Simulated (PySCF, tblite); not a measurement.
Isomers of C7H9PS. Computed with GFN2-xTB (tblite): harmonic, unscaled wavenumbers at the GFN2-xTB geometry, gas phase. This tight-binding method is rough: wavenumbers can miss measured ones by several per cent, in bad cases by 10 to 20. One conformer each.

Electronic energies: PBE0-D3(BJ)/def2-SVP at its own geometries (PySCF, gas phase).

| SMILES | electronic energy, lowest = 0 (kJ/mol) |
| --- | --- |
| CC/C=P/c1ccsc1 | 77.1 |
| C#CCP1(=S)CC=CC1 | 130.5 |
| CSc1ccc(C)pc1 | 0.0 |

**Question.** How do GFN2-xTB zero-point energies change the relative energies?

**Answer.** 
| SMILES | ZPE (kJ/mol) | of it from modes above 1550 cm⁻¹ | electronic (kJ/mol) | with ZPE, lowest = 0 (kJ/mol) | lowest mode (cm⁻¹) | rings |
| --- | --- | --- | --- | --- | --- | --- |
| CSc1ccc(C)pc1 | 359.4 | 163.4 | 0.0 | 0.0 | 33 | 1 |
| CC/C=P/c1ccsc1 | 359.8 | 163.8 | 77.1 | 77.6 | 46 | 1 |
| C#CCP1(=S)CC=CC1 | 351.8 | 186.4 | 130.5 | 123.0 | 9i | 1 |

The zero-point energies span 8.0 kJ/mol, from `C#CCP1(=S)CC=CC1` to `CC/C=P/c1ccsc1`. Slightly imaginary modes are left out of the zero-point energy: `C#CCP1(=S)CC=CC1` 9.3i cm⁻¹. The order is unchanged.

**Question.** And how do the electronic energies of GFN2-xTB itself compare?

**Answer.** `CSc1ccc(C)pc1` 0.0; `CC/C=P/c1ccsc1` 62.5; `C#CCP1(=S)CC=CC1` 71.6 kJ/mol, lowest = 0. Against the energies above, taken from the same isomer `CSc1ccc(C)pc1`, the largest difference is 58.9 kJ/mol. The two levels were optimised apart and needn't hold the same conformer.

Wall-clock times with 18 atoms in the input: PBE0-D3(BJ)/def2-SVP geometry optimisation in PySCF (3 runs), 64 s to 1.7 min each. They ran on one thread of various AMD EPYC, Arm Neoverse and Intel Xeon processors. Each time covers all that its run computed. The hosts were shared, so the times are rough.
